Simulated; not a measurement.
Program: an electronic-structure code. Geometries: PBE0-D4/def2-TZVP. ΔE: electronic, gas phase. CBS: MP2 limit from def2 TZ/QZ plus the TZ coupled-cluster correction, frozen cores. This one scheme is used for every species. DFT in def2-TZVPP. B3LYP here is the variant with VWN-RPA as its local correlation; programs differ in this. For Ge outer-core shells are correlated without core-valence functions, which leaves a few kJ/mol of doubt a bond. Scalar relativity is left out up to krypton. Each species was taken in one conformer, which may not be the lowest.

Consider the ligand exchange at a Ge–N bond: `[NH2][GeH]([OH])[CH2]Cl` + H–F → `[OH][GeH]([F])[CH2]Cl` + NH₃.

| level | ΔE (kcal/mol) | difference from CCSD(T)/CBS |
| --- | --- | --- |
| PBE-D4 | -13.7 | -1.8 |
| r2SCAN-D4 | -14.9 | -3.0 |
| PBE0-D4 | -12.9 | -1.0 |
| B3LYP-D4 | -14.5 | -2.6 |
| ωB97X-V | -14.5 | -2.6 |
| ωB97M-V | -14.1 | -2.2 |
| PBE | -14.7 | -2.8 |
| r2SCAN | -15.2 | -3.3 |
| HF/def2-TZVPP | -16.4 | -4.5 |
| SCS-MP2/def2-TZVPP | -13.1 | -1.2 |
| CCSD/def2-TZVPP | -12.8 | -0.9 |
| HF/def2-QZVPP | -16.8 | -4.9 |
| MP2/def2-QZVPP | -11.6 | 0.3 |
| SCS-MP2/def2-QZVPP | -13.0 | -1.1 |
| HF/CBS(def2) | -16.9 | -5.0 |
| CCSD/CBS(def2) | -12.3 | -0.4 |
| CCSD(T)/CBS | -11.9 | 0 |

Largest T1 diagnostic among the species: 0.011.

The D4 term adds +1.5 kcal/mol with B3LYP and +0.9 kcal/mol with PBE0; it sums over pairs of atoms, weighted by their polarisabilities, and B3LYP, whose exchange is more repulsive, gets the larger term. In def2-TZVPP, CCSD(T) changes the Hartree–Fock value by +3.9 kcal/mol (the triples alone add +0.3 kcal/mol) and MP2 changes it by +4.7 kcal/mol.

CCSD(T)/CBS has its own doubt, a few kJ/mol and more with outer-core shells, so smaller differences from it don't rank the levels.

Wall times of runs on species here (2 to 11 atoms): B97M-V/def2-TZVPP single point (2 runs), 0.45 to 1.2 s each on 2 threads; r2SCAN-D4/def2-TZVPP single point (4 runs), 0.5 to 9 s each on 2 to 4 threads; wB97X-V/def2-TZVPP single point (4 runs), 0.4 to 14 s each on 2 to 4 threads; MP2/def2-QZVPP single point (2 runs), 5.5 to 20 s each on 2 to 4 threads, plus one NVIDIA H100 GPU for one of the runs. They ran on AMD EPYC 7R13 or Arm Neoverse V2 (where recorded). Some hosts and some GPUs were shared, so the times are rough. The program was a development build.
